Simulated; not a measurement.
Species: Ra XLIV. Configuration: [Kr] 4d9.

Calculated with a radial shooting solver on a logarithmic mesh with Libxc functionals: Dirac Kohn-Sham, BLYP, spin-unpolarised, spherical densities, finite nucleus; open shells fill j = l - 1/2 first; Fermi nuclear charge, rms radius 5.7211 fm.

Energy parts (eV):
total: -649692.32
kinetic: 783495.05
electron-nucleus: -1572802.90
Hartree: 149522.63
exchange-correlation: -9907.11

Orbitals (lengths in bohr, moments of r in powers of bohr; r(max) is where P^2 peaks; r(90%) holds 90 % of the orbital's charge):
orbital,occ.,eigenvalue (eV),r(max),r(90%),<1/r>
1s1/2,2,-105828.0,0.008784,0.0269,113.4
2s1/2,2,-21000.96,0.05191,0.0954,28.41
2p1/2,2,-20305.87,0.03743,0.0829,28.39
2p3/2,4,-17230.86,0.04586,0.0957,21.65
3s1/2,2,-6629.342,0.1459,0.230,10.46
3p1/2,2,-6315.470,0.1353,0.222,10.37
3p3/2,4,-5604.136,0.1519,0.245,8.607
3d3/2,4,-5099.712,0.1173,0.220,8.487
3d5/2,6,-4951.976,0.1217,0.226,8.117
4s1/2,2,-2865.282,0.3147,0.457,4.826
4p1/2,2,-2725.704,0.3096,0.457,4.743
4p3/2,4,-2507.311,0.3375,0.493,4.142
4d3/2,4,-2286.225,0.3213,0.488,4.013
4d5/2,5,-2241.742,0.3289,0.498,3.886

The highest occupied level is 4d5/2 at -2241.7 eV. Summed over all electrons, <r^2> = 2.688 bohr^2, which gives a Langevin (diamagnetic) susceptibility term of -2.13 x 10^-6 cm^3/mol.

Timing: the run behind this took 0.08 s of wall time on one thread (processor not recorded).
